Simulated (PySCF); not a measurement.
Correlation energy of Ar⁺ (argon, charge +1)

[Ne] 3s1 3p6, 2S determinant (an excited configuration). Calculation: PySCF 2.14, in x2c-QZVPPall with one added diffuse shell each of s, p, d, f type (10s7p5d3f1g, 86 functions); scalar relativity by spin-free X2C-1e. Frozen: 1s2; 15 electrons correlated.

```csv
level,correlation energy (mhartree)
CCSD,-544.66
(T),-45.23
CCSD(T),-589.89
```

Diagnostics: T1 = 0.010, D1 = 0.0315, largest double amplitude 0.174.

Is a single reference adequate?

Not fully. A double-excitation amplitude exceeds 0.15, a sign of near-degeneracy.

This basis was not built for core-valence correlation, so the inner-shell part is incomplete.

Time and hardware: the PySCF run behind this took 97 s (wall time) on one thread of Arm Neoverse V1. The host was shared with other jobs. Work shared with other runs, such as the integrals, isn't counted.
